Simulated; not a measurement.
Species: the xenon ion Xe2+. Configuration: [Kr] 4d10 5s2 5p4. All-electron calculation, Dirac Kohn-Sham, B86b exchange with PBE correlation, spin-unpolarised, spherical densities, point nucleus; open shells are shared between the two j in proportion to 2j + 1. Program: a radial shooting solver on a logarithmic mesh with Libxc functionals.

Radial electron density D(r) = 4 pi r^2 rho(r):

```
   r/bohr * D(r) (the largest magnitude, 90.8, reaches the edge; | marks zero)
 0.001946 |   *
 0.002265 |    *
 0.002616 |     *
 0.003046 |       *
 0.003517 |         *
 0.004095 |           *
 0.004729 |              *
 0.005505 |                 *
 0.006358 |                     *
 0.007401 |                        *
 0.008548 |                            *
 0.009951 |                                *
  0.01149 |                                    *
  0.01338 |                                       *
  0.01545 |                                         *
  0.01799 |                                          *
  0.02077 |                                          *
  0.02399 |                                         *
  0.02793 |                                       *
  0.03225 |                                     *
  0.03755 |                                     *
  0.04337 |                                      *
  0.05048 |                                          *
   0.0583 |                                              *
  0.06788 |                                                   *
  0.07839 |                                                      *
  0.09126 |                                                     *
   0.1054 |                                                 *
   0.1227 |                                           *
   0.1417 |                                       *
    0.165 |                                       *
   0.1905 |                                          *
   0.2218 |                                             *
   0.2561 |                                             *
   0.2982 |                                      *
   0.3444 |                             *
   0.4009 |                   *
    0.463 |               *
   0.5347 |               *
   0.6225 |                 *
   0.7189 |                 *
   0.8369 |              *
   0.9665 |          *
    1.125 |      *
    1.299 |    *
    1.513 |   *
    1.747 |  *
    2.034 | *
    2.349 | *
    2.734 |*
    3.158 *
    3.676 *
    4.246 *
    4.943 *
    5.708 *
    6.645 *
```

D(r) has 4 maxima, at r = 0.0187, 0.0822, 0.236, 0.674 bohr, and minima at 0.0367, 0.155, 0.494 bohr, inside which lie 2.03, 11.15, 28.99 electrons.

The run behind this took 0.2 s of wall time on one thread (processor not recorded).
